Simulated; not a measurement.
Seven cases of atomisation energy with Na to Br (electronic energies, kcal/mol); geometries: B3LYP-D3(BJ)/def2-TZVP. The cases were drawn at random from those of this class that have a high level and all functionals, leaving out states under which another spin lies or may lie. Left out are anions, K, Ca, elements past Kr, ionisation of Li, Na and Mg, pi-pi* triplets of linear molecules and other triplets made from a closed-shell parent. Runs that doubt their state, and full CI more than 15 mEh from coupled cluster, are set aside; a case stays where another high level and all functionals remain. AFQMC serves as high level only in triple zeta or larger, with a steady walk, a bar under 0.8 kcal/mol and agreement with other high levels or trials where they ran; where none ran, an unstable determinant or (outside 3d species) a high T1 diagnostic also bars it, so strongly correlated cases are thinned. No case was kept or dropped by the size of a functional's miss. High levels with a bar over 0.5 kcal/mol are left out too, and the seventh case lies inside the range of the six. Affinities count positive where energy is released, gaps as the second state minus the first. B3LYP is by the program in def2-TZVPD. High levels: P = CCSD(T)/CBS(cc-pV(T+d)Z,cc-pV(Q+d)Z) + [CCSDT(Q) - CCSD(T)]/cc-pV(D+d)Z + core + X2C; Q = CCSD(T)/CBS(cc-pVQZ,cc-pV5Z) + [CCSDT(Q) - CCSD(T)]/cc-pV5Z + [CCSDTQ - CCSDT(Q)]/cc-pVTZ; R = CCSD(T)/CBS(cc-pVQZ,cc-pV5Z) + [CCSDT(Q) - CCSD(T)]/cc-pVTZ + [CCSDTQ - CCSDT(Q)]/cc-pVDZ; S = CCSD(T)/CBS(cc-pVTZ,cc-pVQZ) + [CCSDT(Q) - CCSD(T)]/cc-pVDZ; T = CCSD(T)/CBS(def2-TZVPP,def2-QZVPP) + [CCSDT(Q) - CCSD(T)]/def2-QZVPP + [CCSDTQ - CCSDT(Q)]/def2-SVP; U = CCSD(T)/CBS(def2-TZVPP,def2-QZVPP) + [CCSDT(Q) - CCSD(T)]/def2-SVP. UHF or UKS for unpaired electrons; spin-orbit terms are left out. Cores are frozen in correlated methods (noble-gas shells, and filled d and f shells in the p block). Rows without X2C or -DK are non-relativistic. CBS(X,Y): correlation extrapolated as X^-3, Hartree-Fock from the larger set (Q,5: extrapolated as (X+1)exp(-9√X)). A bracket is a step between two methods taken in the basis named. Functionals run without relativity, which enters their misses only against level P. '+ core + X2C': CCSD(T) terms for core correlation (cc-pwCVTZ, 1s frozen past Ne) and scalar relativity (cc-pVTZ-DK). For partners of very few electrons the exact lower level stands in for a higher one. The UHF reference of HSeO ([O][SeH], doublet) is spin-contaminated (<S^2> up to 0.03 over the pure value in the sets run). The spin of CH5GaN ([CH3][Ga][NH2], doublet) was assumed, and the state is the lowest solution found for it.

| case | B3LYP | level | high level |
|---|---|---|---|
| C2H6Mg (SMILES [CH3][Mg][CH3]) | 703.8 | U | 708.0 |
| CH3ClOSi (SMILES [SiH2](Cl)C=O) | 586.6 | P | 597.0 |
| NaOH (SMILES [OH][Na]) | 182.2 | T | 188.1 |
| CH5GaN (SMILES [NH2][Ga][CH3], doublet) | 607.3 | S | 611.8 |
| H3BSO2 (SMILES OB(O)S) | 656.7 | P | 668.0 |
| H2Se (SMILES [SeH2]) | 163.0 | Q | 163.3 |
| HSeO (SMILES [O][SeH], doublet) | 165.0 | R | withheld |

### Question
Fit a straight line from B3LYP to the high level over the first six rows by least squares, predict the seventh, and compare with the calculation.

### Answer
Means: B3LYP 483.27, high level 489.37. Sxx = 297988, Sxy = 300634, slope 1.0089, intercept +1.80 kcal/mol; residual standard deviation 3.9 kcal/mol. Seventh row: 1.0089·(165.0) +1.80 = 168.3 kcal/mol. The calculation gave 164.9 kcal/mol: the line differs from it by +3.4, B3LYP itself by +0.1.
